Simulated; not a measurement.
# Nudged elastic band run: BrCl2F2GeH

Input:

```yaml
crystal:
  periodic: [false, false, false]
  atoms:
    - { symbol: Ge, position_ang: [-0.013402, -0.193965, 0.014566] }
    - { symbol: Cl, position_ang: [-0.081989, -0.318253, 2.133416] }
    - { symbol: Cl, position_ang: [1.918851, -0.362532, -0.770833] }
    - { symbol: F, position_ang: [-0.808747, 1.219859, -0.501186] }
    - { symbol: F, position_ang: [-0.960705, -1.484703, -0.576581] }
    - { symbol: Br, position_ang: [1.639343, 2.741683, 1.269589] }
    - { symbol: H, position_ang: [1.037949, 1.746411, 2.129828] }
basis:
  gaussian: { orbitals: def2-SVP }
hamiltonian:
  xc: lda
neb:
  order_check: false
  images: 9
  f_tol: 0.03
  max_iterations: 60
  final_atoms:
    - { symbol: Ge, position_ang: [0.14570132, 0.55680635, -0.33921041] }
    - { symbol: Cl, position_ang: [0.93417619, -0.53869039, 2.74005339] }
    - { symbol: Cl, position_ang: [1.85327243, -0.6185594, -0.65568442] }
    - { symbol: F, position_ang: [-0.41360426, 1.08203234, -1.86719146] }
    - { symbol: F, position_ang: [-1.15410155, -0.33883553, 0.30255281] }
    - { symbol: Br, position_ang: [0.50048655, 2.43995798, 0.87267912] }
    - { symbol: H, position_ang: [0.86536932, 0.76578865, 2.64559996] }
  initial_path:
    images:
      - { positions_ang: [[-0.013402, -0.193965, 0.014566], [-0.081989, -0.318253, 2.133416], [1.918851, -0.362532, -0.770833], [-0.808747, 1.219859, -0.501186], [-0.960705, -1.484703, -0.576581], [1.639343, 2.741683, 1.269589], [1.037949, 1.746411, 2.129828]] }
      - { positions_ang: [[-0.01269375, -0.15549309, 0.01343364], [-0.0637446, -0.24851195, 2.22245946], [1.95066589, -0.29746054, -0.76577496], [-0.80461884, 1.25029925, -0.51333057], [-0.93303605, -1.46162426, -0.56675588], [1.59927305, 2.61859814, 1.18028784], [0.9954543, 1.64269246, 2.12847947]] }
      - { positions_ang: [[-0.01198551, -0.11702118, 0.01230128], [-0.04550019, -0.1787709, 2.31150293], [1.98248078, -0.23238907, -0.76071693], [-0.80049068, 1.28073949, -0.52547514], [-0.9053671, -1.43854552, -0.55693076], [1.55920309, 2.49551327, 1.09098668], [0.9529596, 1.53897391, 2.12713093]] }
      - { positions_ang: [[-0.01127726, -0.07854927, 0.01116892], [-0.02725579, -0.10902986, 2.40054639], [2.01429567, -0.16731761, -0.75565889], [-0.79636252, 1.31117974, -0.5376197], [-0.87769815, -1.41546678, -0.54710564], [1.51913314, 2.37242841, 1.00168553], [0.91046491, 1.43525537, 2.1257824]] }
      - { positions_ang: [[-0.01056901, -0.04007736, 0.01003656], [-0.00901139, -0.03928881, 2.48958985], [2.04611056, -0.10224615, -0.75060085], [-0.79223436, 1.34161998, -0.54976427], [-0.8500292, -1.39238804, -0.53728052], [1.47906319, 2.24934355, 0.91238437], [0.86797021, 1.33153682, 2.12443386]] }
      - { positions_ang: [[-0.00986076, -0.00160545, 0.0089042], [0.00923302, 0.03045224, 2.57863332], [2.07792545, -0.03717468, -0.74554281], [-0.7881062, 1.37206023, -0.56190884], [-0.82236025, -1.3693093, -0.5274554], [1.43899324, 2.12625868, 0.82308321], [0.82547551, 1.22781828, 2.12308533]] }
      - { positions_ang: [[0.02125165, 0.11007691, -0.06071872], [0.19422165, -0.08337629, 2.61091733], [2.03299485, -0.15345163, -0.72757114], [-0.71320581, 1.31405465, -0.82296536], [-0.88870851, -1.16321454, -0.36145376], [1.2512919, 2.18899854, 0.83300239], [0.83345427, 1.13541235, 2.22758825]] }
      - { positions_ang: [[0.05236407, 0.22175927, -0.13034164], [0.37921028, -0.19720481, 2.64320135], [1.98806424, -0.26972857, -0.70959946], [-0.63830542, 1.25604907, -1.08402189], [-0.95505677, -0.95711979, -0.19545212], [1.06359056, 2.2517384, 0.84292158], [0.84143304, 1.04300643, 2.33209118]] }
      - { positions_ang: [[0.08347649, 0.33344163, -0.19996456], [0.56419892, -0.31103334, 2.67548536], [1.94313364, -0.38600551, -0.69162778], [-0.56340504, 1.19804349, -1.34507841], [-1.02140503, -0.75102504, -0.02945047], [0.87588922, 2.31447826, 0.85284076], [0.8494118, 0.9506005, 2.43659411]] }
      - { positions_ang: [[0.11458891, 0.44512399, -0.26958749], [0.74918755, -0.42486187, 2.70776938], [1.89820304, -0.50228246, -0.6736561], [-0.48850465, 1.14003791, -1.60613493], [-1.08775329, -0.54493028, 0.13655117], [0.68818788, 2.37721812, 0.86275994], [0.85739056, 0.85819458, 2.54109703]] }
      - { positions_ang: [[0.14570132, 0.55680635, -0.33921041], [0.93417619, -0.53869039, 2.74005339], [1.85327243, -0.6185594, -0.65568442], [-0.41360426, 1.08203234, -1.86719146], [-1.15410155, -0.33883553, 0.30255281], [0.50048655, 2.43995798, 0.87267912], [0.86536932, 0.76578865, 2.64559996]] }
```

Launched with:

```bash
$ dft run input.yaml --threads 4 --pin off --max-ram 5120MiB --backend cpu --events-out ev --progress --plain --runs-dir out
```

Output, in part (warnings, iteration lines, the closing report on the highest movable image, with atoms numbered from 0):

```
NEB end point (image 0): max|allowed force component| = 2.045e-2 eV/Å (the criterion of neb.relax_end_points is 1.000e-2)
NEB end point (image 10): max|allowed force component| = 7.027e-3 eV/Å (the criterion of neb.relax_end_points is 1.000e-2)
NEB iter   1: max|band force component| = 8.391e0 eV/Å  barrier→ = 2.1912 eV  barrier← = 2.2273 eV  Δτ_max = 0.2000 Å  (347 SCF iters)
NEB iter   2: max|band force component| = 4.152e0 eV/Å  barrier→ = 0.9285 eV  barrier← = 0.9646 eV  Δτ_max = 0.2000 Å  (279 SCF iters)
NEB iter   3: max|band force component| = 9.878e-1 eV/Å  barrier→ = 0.6183 eV  barrier← = 0.6545 eV  Δτ_max = 0.2000 Å  (274 SCF iters)
NEB iter   4: max|band force component| = 6.325e-1 eV/Å  barrier→ = 0.5736 eV  barrier← = 0.6098 eV  Δτ_max = 0.1991 Å  (271 SCF iters)
NEB iter   5: max|band force component| = 7.556e-1 eV/Å  barrier→ = 0.5884 eV  barrier← = 0.6246 eV  Δτ_max = 0.0933 Å  (268 SCF iters)
NEB iter   6: max|band force component| = 3.863e-1 eV/Å  barrier→ = 0.5532 eV  barrier← = 0.5893 eV  CI = image 5  Δτ_max = 0.0751 Å  (246 SCF iters)
NEB iter   7: max|band force component| = 1.942e-1 eV/Å  barrier→ = 0.5486 eV  barrier← = 0.5848 eV  CI = image 5  Δτ_max = 0.0198 Å  (236 SCF iters)
NEB iter   8: max|band force component| = 1.297e-1 eV/Å  barrier→ = 0.5461 eV  barrier← = 0.5823 eV  CI = image 5  Δτ_max = 0.0237 Å  (236 SCF iters)
NEB iter   9: max|band force component| = 1.281e-1 eV/Å  barrier→ = 0.5457 eV  barrier← = 0.5818 eV  CI = image 5  Δτ_max = 0.0096 Å  (238 SCF iters)
NEB iter  10: max|band force component| = 8.809e-2 eV/Å  barrier→ = 0.5456 eV  barrier← = 0.5817 eV  CI = image 5  Δτ_max = 0.0079 Å  (236 SCF iters)
NEB iter  11: max|band force component| = 1.850e-2 eV/Å  barrier→ = 0.5455 eV  barrier← = 0.5817 eV  CI = image 5  Δτ_max = 0.0000 Å  (493 SCF iters)
Total energy: -156737.46042623 eV, -5759.9954301976 hartree
Atom 0 at     0.168785     0.260420     0.018752 Å, force     0.001865    -0.002937     0.005915 eV/Å
Atom 1 at     0.335614    -0.320899     2.316456 Å, force    -0.001931     0.004801    -0.006004 eV/Å
Atom 2 at     1.980798    -0.427296    -0.812009 Å, force     0.000444    -0.000838    -0.000488 eV/Å
Atom 3 at    -0.679554     1.307076    -1.051487 Å, force    -0.003671     0.000540    -0.000371 eV/Å
Atom 4 at    -0.960831    -1.032607    -0.088239 Å, force     0.001420    -0.000614    -0.001014 eV/Å
Atom 5 at     1.023291     2.412122     1.097026 Å, force     0.002245     0.004882    -0.002257 eV/Å
Atom 6 at     0.863198     1.149684     2.218299 Å, force    -0.000372    -0.005835     0.004219 eV/Å
Dipole moment:     0.294791     0.172365     0.447042 e Å
```

The run converged. A vibrational analysis at the climbing image gives one clearly imaginary mode, 201i cm⁻¹: a first-order saddle point. The orbitals stay closed-shell, which can raise the energy where a bond breaks towards radicals; this wasn't checked here.

Final band (atoms are numbered from 1 in the order of the input):

```tsv
image	path coordinate (Å)	energy (kJ/mol)	Ge1–Cl2 (Å)	Br6–H7 (Å)	Ge1–Br6 (Å)
0	0.00	0.0	2.12	1.45	3.60
1	0.31	3.1	2.13	1.45	3.41
2	0.61	12.9	2.15	1.46	3.17
3	0.92	27.8	2.19	1.48	2.94
4	1.22	43.8	2.26	1.54	2.73
5	1.53	52.6	2.38	1.70	2.55
6	1.89	42.5	2.57	1.93	2.42
7	2.25	26.2	2.79	2.10	2.34
8	2.61	10.7	3.01	2.23	2.30
9	2.97	-0.1	3.22	2.34	2.28
10	3.33	-3.5	3.36	2.47	2.27
```

The run took 110 s on 4 threads of Arm Neoverse V1 (shared host), peak memory 0.23 GiB.
